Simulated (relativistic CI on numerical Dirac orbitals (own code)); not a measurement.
## Sensitivity of the levels of Fr XLII to α and to the nuclear radius

These numbers are calculated, not measured: Dirac-Coulomb-Breit CI, separate exchange-only KLI orbitals for each configuration, derivatives by finite differences, unscaled Slater integrals, QED left out (own radial code, finite nucleus).

Configurations in the expansion (outside the closed core [Ar] 3d10): 4s²4p⁶4d¹⁰, 4s²4p⁶4d⁹4f, 4s²4p⁵4d¹⁰4f, 4s4p⁶4d¹⁰4f, 4s²4p⁶4d⁹5s, 4s²4p⁶4d⁹5p. Double excitations out of closed p, d and f shells are left out; levels of such configurations are missing from the list, as are those of other unlisted configurations, and high levels can miss mixing partners.

With x = (α/α₀)² − 1 an excitation energy changes as ω = ω₀ + qx; K = 2q/ω₀ is the relative enhancement. Terms are leading LS components, so labels can repeat. The field-shift factor is F = δν/δ⟨r²⟩ for the transition from the lowest level.

Lowest level 4s²4p⁶4d¹⁰ ¹S0.

| Level | ω₀ (cm⁻¹) | q (cm⁻¹) | K | F (GHz/fm²) |
| --- | --- | --- | --- | --- |
| 4s²4p⁶4d⁹4f ³P°0 | 2048611 | 8550 | 0.00835 | 56.7 |
| 4s²4p⁶4d⁹4f ³P°1 | 2079147 | 17840 | 0.0172 | 57.7 |
| 4s²4p⁶4d⁹4f ³H°5 | 2121535 | 6485 | 0.00611 | 57.7 |
| 4s²4p⁶4d⁹4f ³D°2 | 2127141 | 15860 | 0.0149 | 58.1 |
| 4s²4p⁶4d⁹4f ³F°3 | 2156748 | 10730 | 0.00995 | 57.8 |
| 4s²4p⁶4d⁹4f ³G°4 | 2164047 | 8690 | 0.00803 | 58.3 |
| 4s²4p⁶4d⁹4f ³H°6 | 2189919 | 88870 | 0.0812 | 63.7 |
| 4s²4p⁶4d⁹4f ¹D°2 | 2200840 | 89060 | 0.0809 | 63.6 |
| 4s²4p⁶4d⁹4f ³F°4 | 2241437 | 91150 | 0.0813 | 63.8 |
| 4s²4p⁶4d⁹4f ³G°5 | 2259740 | 90300 | 0.0799 | 64.8 |
| 4s²4p⁶4d⁹4f ³D°3 | 2268179 | 90350 | 0.0797 | 64.8 |
| 4s²4p⁶4d⁹4f ³D°1 | 2311454 | 170100 | 0.147 | 68.3 |
| 4s²4p⁶4d⁹4f ³H°4 | 2434200 | 330300 | 0.271 | 76.2 |

At this charge energies of transitions that change n are usually good to better than 1 %, and those within a shell (Δn = 0) to a few per cent.
